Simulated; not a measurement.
A set of 12 reactions (redistribution), with CCSD(T)/CBS values in kJ/mol:

```json
{"reaction": "`OB(O)BS` + `OCO[SiH2]F` → `F[SiH2]OBS` + `OCB(O)O`", "ΔE": "-191.7"}
{"reaction": "`BC[SiH2][NH][AlH2]` + `O[SiH2]O` → `BC[SiH2]O` + `O[SiH2][NH][AlH2]`", "ΔE": "7.4"}
{"reaction": "`F[CH2][ZnH]` + `NC1O[SiH2][Se]1` → `[NH2][Zn][CH2]F` + `C1O[SiH2][Se]1`", "ΔE": "-54.2"}
{"reaction": "`[SiH3]C[SiH]1CO1` + `[CH3][AlH][Cl]` → `[Cl][AlH][SiH]1CO1` + `CC[SiH3]`", "ΔE": "65.8"}
{"reaction": "`C[O][GeH]([F])[O]C` + `[F][W]([F])(=[S])=[S]` → `C[O][GeH]([F])[F]` + `C[O][W]([F])(=[S])=[S]`", "ΔE": "-34.5"}
{"reaction": "`[SiH3]C[SiH]1CO1` + `[AlH2][SiH2]Cl` → `Cl[SiH2][SiH]1CO1` + `[AlH2][CH2][SiH3]`", "ΔE": "2.9"}
{"reaction": "`OBCl` + `CB(O)OCF` → `OB(Cl)CF` + `CB(O)O`", "ΔE": "-21.9"}
{"reaction": "`B[NH][GeH]([CH3])[F]` + `C=C[SiH2]O` → `[CH3][GeH]([OH])[F]` + `BN[SiH2]C=C`", "ΔE": "17.3"}
{"reaction": "`CB[TeH]` + `CO[SiH2]Cl` → `ClB[TeH]` + `CO[SiH2]C`", "ΔE": "34.0"}
{"reaction": "`C[CH2][AlH][OH]` + `[SiH3]OC1[SiH2]S1` → `C[CH2][AlH][O][SiH3]` + `OC1[SiH2]S1`", "ΔE": "-29.8"}
{"reaction": "`[NH2][Sc]([NH2])[OH]` + `CO[SiH](O)[SiH3]` → `[NH2][Sc]([OH])[OH]` + `CO[SiH](N)[SiH3]`", "ΔE": "-32.4"}
{"reaction": "`C[Si](O)(F)[SiH3]` + `C[Si](O)([SiH3])S` → `C[Si](F)([SiH3])S` + `C[Si](O)(O)[SiH3]`", "ΔE": "9.0"}
```

Calculated with an electronic-structure code (gas phase, PBE0-D4/def2-TZVP geometries, no zero-point term in ΔE). CCSD(T)/CBS adds triple-zeta CCSD(T) − MP2 to the extrapolated MP2 energy (def2 sets, frozen cores). This one scheme is used for every species. Functionals use def2-TZVPP. B3LYP here is the variant with VWN-RPA as its local correlation; programs differ in this. Elements past krypton have def2 core potentials. For Ge, Sc, Se, Te, W outer-core shells are correlated without core-valence functions, which leaves a few kJ/mol of doubt a bond. Scalar relativity is left out up to krypton. Each species was taken in one conformer, which may not be the lowest.

Q: Give the mean, mean absolute and largest difference (level minus CCSD(T)/CBS, kJ/mol) for: PBE-D4, r2SCAN-D4, PBE0-D4, ωB97M-V, B2PLYP, PBE, r2SCAN, B3LYP, MP2/def2-TZVPP, CCSD/def2-TZVPP, CCSD(T)/def2-TZVPP, HF/CBS(def2), MP2/CBS(def2), CCSD/CBS(def2). (Best estimate.)

A: the program gave:
```
             level  mean  mean absolute  largest
            PBE-D4   0.3            5.5    -15.7
         r2SCAN-D4   0.5            2.3     10.3
           PBE0-D4   0.3            3.1     14.2
           ωB97M-V   1.7            2.5     11.1
            B2PLYP  -0.2            1.4      2.8
               PBE   0.0            5.3    -16.5
            r2SCAN   0.4            2.4      9.3
             B3LYP  -0.2            2.5     -5.4
    MP2/def2-TZVPP  -0.4            2.4     -7.8
   CCSD/def2-TZVPP   0.7            1.8      4.0
CCSD(T)/def2-TZVPP   0.8            2.1      5.5
      HF/CBS(def2)   0.6            6.4    -15.1
     MP2/CBS(def2)  -1.1            3.3      9.6
    CCSD/CBS(def2)  -0.1            1.3     -3.1
```

The largest T1 diagnostic in the set is 0.022, for `[F][W]([F])(=[S])=[S]` (customary mark 0.02).

CCSD(T)/CBS is a level of theory with its own doubt, and the functionals carry their triple-zeta basis error, so these figures describe this set and don't rank the functionals.

Wall-clock times of runs on species here (5 to 14 atoms): PBE-D4/def2-TZVPP single point (47 runs), 0.9 to 5.5 s each on 2 to 8 threads, plus one NVIDIA H100 GPU for 3 of the runs; PBE0-D4/def2-TZVPP single point (47 runs), 0.9 to 5.5 s each on 2 to 8 threads, plus one NVIDIA H100 GPU for 3 of the runs; B97M-V/def2-TZVPP single point (33 runs), 2.3 to 19 s each on 2 to 8 threads; wB97M-V/def2-TZVPP single point (47 runs), 2.8 to 23 s each on 2 to 8 threads, plus one NVIDIA H100 GPU for 3 of the runs; CCSD(T)/def2-TZVPP single point (45 runs), 3.6 s to 13 min each on 2 to 8 threads, plus one NVIDIA H100 GPU for 4 of the runs; PBE0-D4/def2-TZVP vibrational analysis (33 runs), 27 s to 5 min each on 2 to 8 threads. They ran on various AMD EPYC, Arm Neoverse and Intel Xeon processors (where recorded). Some hosts and some GPUs were shared, and the program was a development build.
